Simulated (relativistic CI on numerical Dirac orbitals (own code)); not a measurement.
**Line list: Electric-dipole lines, Fr LIII**

Calculated at this level of theory: Dirac-Coulomb-Breit CI, KLI orbitals optimised for each configuration, a model potential for QED, unscaled Slater integrals (own radial code, finite nucleus).

Configuration list (outside the closed core [Ar] 3d10): 4s2 4p5, 4s 4p6, 4s2 4p4 4d, 4s2 4p4 4f, 4s 4p5 4d, 4s 4p5 4f, 4s2 4p3 4d 4f, 4p6 4d, 4s 4p4 4d2, 4p6 4f, 4s 4p4 4f2, 4p5 4d2, 4p4 4d3, 4p4 4d2 4f. Double excitations out of closed p, d and f shells are left out; levels of such configurations are missing from the list, as are those of other unlisted configurations, and high levels can miss mixing partners.

```
λ vac (nm)                     Lower                        Upper   A (s⁻¹)  log gf  S velocity/length
    2.6768        4s 4p6 2S_1/2 [14]      4s 4p5 4d 2P°_3/2 [182]  3.83e+12    0.22               0.93
    2.7718       4s2 4p5 2P°_3/2 [1]       4s2 4p4 4d 2S_1/2 [21]  7.75e+12    0.25               0.86
    2.7778       4s2 4p5 2P°_3/2 [1]       4s2 4p4 4d 2P_3/2 [20]  5.26e+12    0.39               0.81
    2.7829       4s2 4p5 2P°_3/2 [1]       4s2 4p4 4d 2D_5/2 [19]  5.36e+12    0.57               0.87
    2.8064       4s2 4p5 2P°_1/2 [7]       4s2 4p4 4d 2D_3/2 [57]  4.14e+12    0.29               0.86
    3.1246     4s2 4p4 4d 4D_3/2 [2]       4s 4p5 4d 2D°_3/2 [48]  8.44e+11   -0.31               0.99
    3.1368     4s2 4p4 4d 4D_3/2 [2]       4s 4p5 4d 2P°_1/2 [46]  2.08e+12   -0.21               1.05
    3.1494     4s2 4p4 4d 2F_7/2 [8]       4s 4p5 4d 2F°_7/2 [53]  8.59e+11    0.01               1.10
    3.1556     4s2 4p4 4d 4D_5/2 [3]       4s 4p5 4d 2D°_3/2 [48]  1.81e+12    0.03               1.06
    3.1628     4s2 4p4 4d 4F_9/2 [9]       4s 4p5 4d 2F°_7/2 [53]  2.09e+12    0.40               1.06
    3.1706     4s2 4p4 4d 4P_1/2 [4]       4s 4p5 4d 2P°_1/2 [46]  2.11e+12   -0.20               1.06
    3.1787     4s2 4p4 4d 2F_7/2 [5]       4s 4p5 4d 2F°_5/2 [47]  2.61e+12    0.37               1.07
    3.2372    4s2 4p4 4d 2D_5/2 [13]       4s 4p5 4d 2P°_3/2 [56]  2.62e+12    0.22               1.09
    3.2471    4s2 4p4 4d 2D_5/2 [19]      4s 4p5 4d 2P°_3/2 [182]  2.72e+12    0.24               1.09
    3.2504    4s2 4p4 4d 2G_7/2 [18]      4s 4p5 4d 2F°_5/2 [170]  2.56e+12    0.39               1.06
    3.2557    4s2 4p4 4d 2D_5/2 [11]       4s 4p5 4d 2D°_5/2 [54]  2.25e+12    0.33               1.14
    3.2574    4s2 4p4 4d 2P_1/2 [10]       4s 4p5 4d 2D°_3/2 [52]  1.58e+12    0.00               1.08
    3.2736     4s2 4p4 4d 2D_3/2 [6]       4s 4p5 4d 2D°_3/2 [48]  1.63e+12    0.02               1.15
    3.2768     4s2 4p4 4d 2D_3/2 [6]       4s 4p5 4d 2F°_5/2 [47]  1.21e+12    0.07               1.12
    3.2822     4s2 4p4 4d 2F_7/2 [8]       4s 4p5 4d 4D°_7/2 [51]  6.75e+11   -0.06               1.09
    3.2828    4s2 4p4 4d 4D_7/2 [22]      4s 4p5 4d 4P°_5/2 [196]  2.00e+12    0.29               1.12
    3.2846     4s2 4p4 4d 4D_3/2 [2]       4s 4p5 4d 4D°_5/2 [44]  5.95e+11   -0.24               1.08
    3.3111     4s2 4p4 4d 2F_7/2 [8]       4s 4p5 4d 2D°_5/2 [50]  1.57e+12    0.19               1.11
    3.3190     4s2 4p4 4d 4D_5/2 [3]       4s 4p5 4d 4D°_5/2 [44]  1.35e+12    0.13               1.08
    3.3338     4s2 4p4 4d 2F_7/2 [5]       4s 4p5 4d 4F°_7/2 [45]  1.55e+12    0.32               1.14
    3.4030     4s2 4p4 4d 4F_9/2 [9]       4s 4p5 4d 4F°_9/2 [49]  1.40e+12    0.39               1.16
    3.4045       4s2 4p5 2P°_3/2 [1]           4s 4p6 2S_1/2 [14]  1.88e+12   -0.18               1.08
    3.4119    4s2 4p4 4d 2D_5/2 [13]       4s 4p5 4d 2F°_7/2 [53]  8.13e+11    0.06               1.21
    4.2499    4s2 4p4 4d 2G_7/2 [18]      4s2 4p4 4f 2H°_9/2 [90]  6.83e+11    0.27               1.23
    4.2591     4s2 4p4 4d 2F_7/2 [5]      4s2 4p4 4f 2G°_9/2 [32]  6.88e+11    0.27               1.23
    4.2635        4s 4p6 2S_1/2 [14]       4s 4p5 4d 2P°_3/2 [56]  1.36e+12    0.17               0.89
    4.2791     4s2 4p4 4d 4D_5/2 [3]      4s2 4p4 4f 4F°_7/2 [30]  4.15e+11   -0.04               1.18
    4.2914     4s2 4p4 4d 2D_3/2 [6]      4s2 4p4 4f 2F°_5/2 [35]  4.44e+11   -0.13               1.15
    4.4148       4s2 4p5 2P°_1/2 [7]       4s2 4p4 4d 2P_1/2 [37]  2.51e+12    0.17               0.73
    4.5158       4s2 4p5 2P°_1/2 [7]       4s2 4p4 4d 2D_3/2 [33]  1.65e+12    0.30               0.77
    4.5587       4s2 4p5 2P°_3/2 [1]       4s2 4p4 4d 2D_5/2 [13]  1.40e+12    0.42               0.80
    4.5730   4s2 4p4 4f 2G°_9/2 [32]  4s2 4p3 4d 4f 2H_11/2 [136]  1.05e+12    0.60               0.74
    4.5941   4s2 4p4 4f 4F°_7/2 [30]   4s2 4p3 4d 4f 4F_9/2 [129]  6.77e+11    0.33               0.74
    4.6188  4s2 4p4 4f 4G°_11/2 [36]  4s2 4p3 4d 4f 4H_13/2 [144]  7.55e+11    0.53               0.75
    4.6380       4s2 4p5 2P°_3/2 [1]       4s2 4p4 4d 2P_3/2 [12]  1.03e+12    0.12               0.69
    4.7470    4s2 4p4 4d 4D_7/2 [22]      4s2 4p4 4f 4F°_9/2 [95]  6.15e+11    0.32               1.16
    4.7801     4s2 4p4 4d 4F_9/2 [9]     4s2 4p4 4f 4G°_11/2 [36]  5.40e+11    0.35               1.24
    4.7899     4s2 4p4 4d 2F_7/2 [8]      4s2 4p4 4f 2G°_9/2 [34]  4.24e+11    0.16               1.20
    4.7962    4s2 4p4 4d 2G_9/2 [25]    4s2 4p4 4f 2H°_11/2 [101]  5.19e+11    0.33               1.26
    4.8098    4s2 4p4 4d 2D_5/2 [11]      4s2 4p4 4f 2F°_7/2 [41]  4.10e+11    0.06               1.19
```

Terms are leading LS components. Brackets give the number of a level in order of energy, since labels repeat. The list gives strong lines, with weight on those to low levels, among the lowest 200 of 2463 levels, so that lines to higher ones, which can be the strongest, are missing. Levels whose partners in the same complex of configurations lie outside the list can be far off, and so can their lines. Rates are taken at the computed energies, electric ones in the length gauge. A velocity-to-length ratio far from 1 marks an uncertain rate.

At this charge energies of transitions that change n are usually good to better than 1 %, and those within a shell (Δn = 0) to a few per cent.

LS names give the leading component of a level, which can be under half, so a name can repeat, a term be missing and a line seem to break the LS rules.

Time and hardware: the run behind this needed 1.6 s of wall time on one thread of Arm Neoverse V2. The host was shared, so the time is rough.
